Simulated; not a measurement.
CH8O2Si2 can be A, `C[SiH](O)O[SiH3]`, or B, `CO[SiH](O)[SiH3]`.

Calculated with an electronic-structure code (gas phase, PBE0-D4/def2-TZVP geometries, no zero-point term in ΔE). CBS: MP2 limit from def2 TZ/QZ plus the TZ coupled-cluster correction, frozen cores. Functionals use def2-TZVPP. B3LYP here is the variant with VWN-RPA as its local correlation; programs differ in this. One conformer a species, not always the lowest.

(1) Which is lower in electronic energy at CCSD(T)/CBS, and by how much? (An estimate is asked.)

(2) Give E(B) − E(A) in kcal/mol with PBE-D4, B3LYP, MP2/def2-TZVPP, r2SCAN-D4, CCSD(T)/def2-SVP, CCSD(T)/def2-TZVPP, B2PLYP. (Best estimate.)

(3) Does the order hold for the free energy at 298.15 K (harmonic terms from PBE0-D4)? (Estimate.)

Largest T1 diagnostic: 0.012.

## Answers

(1) The program gave: A, by 52.7 kcal/mol.

(2) The program gave: PBE-D4 45.0, B3LYP 50.2, MP2/def2-TZVPP 55.2, r2SCAN-D4 50.9, CCSD(T)/def2-SVP 46.7, CCSD(T)/def2-TZVPP 51.9, B2PLYP 52.3. None reverses the order clearly.

(3) The calculation gave: Yes: G(B) − G(A) = +53.3 kcal/mol, for one conformer each. Modes under 60 cm⁻¹, often nearly free rotors, make the harmonic entropy too high.

From r2SCAN to r2SCAN0 (25 % exact exchange), in def2-TZVPP and without D4, E(B) − E(A) moves by +1.3 kcal/mol. At CCSD(T), def2-SVP lies −5.9 kcal/mol from the extrapolated value and def2-TZVPP −0.8 kcal/mol.

Wall-clock times of runs on species here (13 atoms): PBE-D4/def2-TZVPP single point (2 runs), 3.1 to 3.6 s each; r2SCAN-D4/def2-TZVPP single point (2 runs), 7 to 7.5 s each; PBE0-D4/def2-TZVP relaxation (2 runs), 49 to 70 s each; CCSD(T)/def2-TZVPP single point (2 runs), 4.8 to 5.9 min each. They ran on 4 threads of Arm Neoverse V1 (where recorded). Some hosts were shared, so the times are rough. The program was a development build.
